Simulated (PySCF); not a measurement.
**Ionisation energy of Hs⁹³⁺ by level of theory**

Hs⁹³⁺ [Ne] 3s2 3p3 [3p1/2^2 3p3/2^1, M_J = 3/2] → Hs⁹⁴⁺ [Ne] 3s2 3p2 [3p1/2^2, M_J = 0], as a difference of total energies. All numbers are calculated (PySCF 2.14, the two-component X2C-1e Hamiltonian, in an even-tempered Gaussian basis (17 s from 44 bohr⁻², ratio 2.4; 15 p from 58 bohr⁻², ratio 2.4; 4 d from 190 bohr⁻², ratio 2.6; 4 f from 290 bohr⁻², ratio 2.6)). Correlated levels: 1s2 frozen; the 44 highest virtual spinors dropped. "Screened" scales the spin-orbit matrix elements by Boettger's factors to mimic the two-electron term; Breit and QED terms are absent.

| method | ionisation energy (eV) |
| --- | --- |
| GHF (spin-free) | 15455.2 |
| GMP2 (spin-free) | 15456.1 |
| GHF (screened spin-orbit) | 14828.3 |
| GMP2 (screened spin-orbit) | 14829.2 |

Breit and QED terms and the two-electron picture change are absent.

The spin-free rows relax to the high-spin LS determinant and lack the spin-orbit shift.

The labels give the starting determinants; with spin-orbit coupling the two ends relaxed to ⟨J²⟩ = 3.75, ⟨L²⟩ = 2.81, ⟨S²⟩ = 1.59 and ⟨J²⟩ = 0.00, ⟨L²⟩ = 1.43, ⟨S²⟩ = 1.43.

For comparison: 14800 ± 400 eV (theoretical estimate listed by NIST; NIST Atomic Spectra Database, ionization energies).
